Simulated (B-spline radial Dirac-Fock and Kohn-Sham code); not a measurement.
Method: Dirac-Fock orbitals of the configuration average with a finite nucleus. Computed with a radial B-spline solver.

**Question.** This computed X-ray form factor belongs to an atom or ion in its tabulated ground configuration. Which?

```csv
sin θ/λ (Å⁻¹),f₀
0.08,17.993
0.1,17.989
0.15,17.976
0.43,17.802
1.22,16.503
1.84,14.881
2.79,12.066
4.22,8.607
5.18,7.167
```

**Answer.** Db⁸⁷⁺, with 18 electrons in [Ne] 3s2 3p6. f₀ tends to the number of electrons as s goes to zero, which the first rows give only roughly, and the rate of fall reflects the nuclear charge, 105.

**Question.** This computed X-ray form factor belongs to an atom or ion in its tabulated ground configuration. Which?

```tsv
sin θ/λ (Å⁻¹)	f₀
0.1	48.539
0.16	47.834
0.21	47.019
0.27	45.796
0.35	43.810
0.75	31.321
1.59	16.399
4.35	5.104
5.59	4.032
```

**Answer.** Hf²³⁺, with 49 electrons in [Kr] 4d10 4f3. f₀ tends to the number of electrons as s goes to zero, which the first rows give only roughly, and the rate of fall reflects the nuclear charge, 72.

**Question.** This computed X-ray form factor belongs to an atom or ion in its tabulated ground configuration. Which?

| sin θ/λ (Å⁻¹) | f₀ |
| --- | --- |
| 0.06 | 53.817 |
| 0.1 | 53.495 |
| 0.15 | 52.874 |
| 0.6 | 39.750 |
| 0.75 | 34.402 |
| 1.18 | 22.700 |
| 2.9 | 9.612 |
| 5.7 | 4.240 |
| 7.14 | 3.259 |

**Answer.** Os²²⁺, with 54 electrons in [Kr] 4d10 4f8. f₀ tends to the number of electrons as s goes to zero, which the first rows give only roughly, and the rate of fall reflects the nuclear charge, 76.

**Question.** This computed X-ray form factor belongs to an atom or ion in its tabulated ground configuration. Which?

```csv
sin θ/λ (Å⁻¹),f₀
0.12,7.998
0.22,7.994
0.33,7.986
0.4,7.980
0.91,7.897
1.36,7.773
2.52,7.259
3.1,6.919
3.8,6.457
```

**Answer.** Es⁹¹⁺, with 8 electrons in [He] 2s2 2p4. f₀ tends to the number of electrons as s goes to zero, which the first rows give only roughly, and the rate of fall reflects the nuclear charge, 99.
